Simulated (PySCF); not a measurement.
Pr(III) with different ligands

Computed with PySCF 2.14.0, PBE0, def2-SVP on the ligands, density fitting, scalar-relativistic core potentials, no spin-orbit coupling, vacuum. The metal has lcecp-1-SVP with ECP48. Each complex is relaxed within the symmetry of a template of the same shape. Distances are means of the shortest metal–ligand contacts, charges and spins Mulliken's; removal energies are rigid, with the ligand's formal charge and no counterpoise, so too large; for an anion taken off a cation in vacuum most of it is the attraction of opposite charges, and multiply charged cations can part far more cheaply with an electron moved from ligand to metal. lcecp potentials hold a fixed number of 4f electrons in the core, out of states, spins and gaps. Ligands: NC cyanide bound by N.

| complex | point group | M–first ligand (Å) | charge on M (e) | removal of one first-named ligand (eV) | strongest infrared band, degenerate modes summed (cm⁻¹) | unstable modes (below −25 cm⁻¹) |
| --- | --- | --- | --- | --- | --- | --- |
| [Pr(NH2)2]+ | C2v | 2.155 | 1.25 | 16.50 | 628 | 0 |
| [PrBr2]+ | C2v | 2.610 | 1.31 | 13.26 | 275 | 0 |

Q: Order these by the energy to remove one first-named ligand, lowest first.
A. [Pr(OH)2]+
B. [PrH2]+
C. [Pr(NC)2]+
D. [PrCl2]+
E. [Pr(CN)2]+

A: E (13.14), C (13.32), D (14.32), B (15.10), A (17.09).

Q: What else do they give?

A: 
| complex | point group | M–first ligand (Å) | charge on M (e) | removal of one first-named ligand (eV) | strongest infrared band, degenerate modes summed (cm⁻¹) | unstable modes (below −25 cm⁻¹) |
| --- | --- | --- | --- | --- | --- | --- |
| [Pr(CN)2]+ | C2v | 2.341 | 1.64 | 13.14 | 2264 | 0 |
| [PrH2]+ | C2v | 1.987 | 1.25 | 15.10 | 1593 | 0 |
| [Pr(OH)2]+ | C2v | 2.035 | 1.44 | 17.09 | – | 0 |
| [PrCl2]+ | C2v | 2.464 | 1.34 | 14.32 | 388 | 0 |
| [Pr(NC)2]+ | C2v | 2.191 | 1.64 | 13.32 | 2054 | 0 |

Moved off a saddle point of the template and relaxed again: [Pr(NH2)2]+. One start shape was tried for each, so a minimum needn't be the lowest isomer.

Cost: 28 timed runs behind this (inputs of 3 to 7 atoms) took 0.2 to 48 s of wall time each (median 8.7 s), on 2 threads of various Arm Neoverse and Intel Xeon processors. The hosts were shared, so the times are rough.
